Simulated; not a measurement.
Reaction (ligand exchange at the Si–C bond): `N[SiH2]C(N)[SiH3]` + `NCN` → `NCN[SiH2]N` + `NC[SiH3]`

Isolated molecules relaxed with PBE0-D4/def2-TZVP; ΔE leaves out vibrations. CBS: MP2 limit from def2 TZ/QZ plus the TZ coupled-cluster correction, frozen cores. Functionals use def2-TZVPP. B3LYP here is the variant with VWN-RPA as its local correlation; programs differ in this. Each species was taken in one conformer, which may not be the lowest.

| level | ΔE (eV) |
| --- | --- |
| PBE-D4 | -0.58 |
| B3LYP-D4 | -0.68 |
| ωB97M-V | -0.66 |
| PBE0 | -0.65 |

Task: What does CCSD(T)/CBS give? (An estimate is asked.)

Result: The calculation gave: -0.66 eV. The listed levels differ from it by 0.08, -0.02, 0.00, 0.01 eV.

Largest T1 diagnostic among the species: 0.011.

In def2-TZVPP, CCSD(T) changes the Hartree–Fock value by +0.18 eV (the triples alone add +0.03 eV) and MP2 changes it by +0.16 eV. The D4 term adds +0.06 eV with B3LYP and +0.03 eV with PBE0; it sums over pairs of atoms, weighted by their polarisabilities, and B3LYP, whose exchange is more repulsive, gets the larger term.

CCSD(T)/CBS has its own doubt, a few kJ/mol and more with outer-core shells, so smaller differences from it don't rank the levels.

Wall-clock times of runs on species here (9 to 15 atoms): PBE-D4/def2-TZVPP single point (4 runs), 1.9 to 6.5 s each on 2 to 4 threads, plus one NVIDIA H100 GPU for one of the runs; PBE0-D4/def2-TZVP vibrational analysis (2 runs), 65 to 81 s each on 2 threads. They ran on various AMD EPYC and Arm Neoverse processors. The hosts and some GPUs were shared, so the times are rough. The program was a development build.
